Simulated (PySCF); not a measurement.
Static polarisabilities and like-pair C6 coefficients by linear response at CAM-B3LYP/def2-SVPD (PySCF, frozen core in the response, non-relativistic, gas phase), PBE0-D3(BJ)/def2-SVP geometries, one conformer each; atomic units unless stated.

| label | species | α | C6 |
| --- | --- | --- | --- |
| P | `C1=CS(=O)(CC1)=O` | 69.7 | 2120 |
| Q | `CO[C@@H](F)C(N)=O` | 54.8 | 1444 |
| R | `C=CC#CC=C1CC1` | 109.6 | 3733 |
| S | `C1=CC2C=CC1C=C2` | 79.8 | 2701 |
| T | `C[Si](C)(C)[C@H](F)Cl` | 89.2 | 3336 |

**Question.** Estimate the unlike-pair coefficients by the rule C6(AB) = 2·C6(AA)·C6(BB) / [C6(AA)·αB/αA + C6(BB)·αA/αB], and compare with the geometric mean, for PQ, PS, PT, QR, QS, RS, RT and ST.

**Answer.** 
```csv
pair,combination rule,geometric mean,ratio
PQ,1747,1749,0.999
PS,2393,2393,1.000
PT,2659,2659,1.000
QR,2267,2321,0.977
QS,1971,1975,0.998
RS,3137,3175,0.988
RT,3489,3529,0.989
ST,3001,3001,1.000
```

The rule is exact for one-pole polarisabilities and never exceeds the geometric mean; the two meet where both partners have the same effective excitation energy. These unlike-pair values are estimates, not computed integrals.

Timing: 5 timed runs behind this (TDDFT CAM-B3LYP/def2-SVPD; inputs of 13 to 17 atoms) needed 49 s to 1.7 min of wall time each (median 70 s), on one thread of Arm Neoverse N1 or Intel Xeon Platinum 8488C (where recorded). Some hosts were shared with other jobs.
